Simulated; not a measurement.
Dispersion coefficients C6 (hartree bohr^6) between ground-configuration atoms and ions, from the Casimir-Polder integral (3/pi) of alpha_A(iw) alpha_B(iw). Method: scalar-relativistic Kohn-Sham, PBE, spin-polarised, spherical densities, finite nucleus; open shells are filled with parallel spins first (spin-orbit coupling, left out, can overturn this in heavy ions); Fermi nuclear charge, rms radius of each element as measured or else 0.836 A^(1/3) + 0.57 fm; computed with a radial shooting solver on a logarithmic mesh with Libxc functionals. Response by self-consistent Sternheimer equations with the Hartree and adiabatic LDA kernel, the relativistic mass of each level held fixed and spin-orbit coupling left out. For heavy and open-shell atoms this level of theory can miss by tens of per cent.

| C6 | Kr2+ | Mo | Pa2+ | He | Pb | Bk |
|---|---|---|---|---|---|---|
| Kr2+ | 36.87 |  |  |  |  |  |
| Mo | 141.3 | 774.2 |  |  |  |  |
| Pa2+ | 78.97 | 338.2 | 174.9 |  |  |  |
| He | 8.011 | 30.46 | 17.13 | 1.743 |  |  |
| Pb | 150.4 | 789.9 | 354.6 | 32.44 | 810.1 |  |
| Bk | 210.9 | 1233 | 517.8 | 45.40 | 1248 | 1988 |

Static polarisabilities (bohr^3): Kr2+ ([Ar] 3d10 4s2 4p4) 7.452, Mo ([Kr] 4d5 5s1) 74.29, Pa2+ ([Rn] 5f2 6d1) 24.21, He ([He]) 1.593, Pb ([Hg] 6p2) 70.32, Bk ([Rn] 5f9 7s2) 133.0. The combination rule 2 Ca Cb / ((alpha_b/alpha_a) Ca + (alpha_a/alpha_b) Cb) gives 343.2 for Pa2+-Mo, against 338.2 from the integral.

Timing: 6 timed runs behind this needed 0.1 to 2.3 s of wall time each (median 1.5 s), on one thread (processor not recorded).
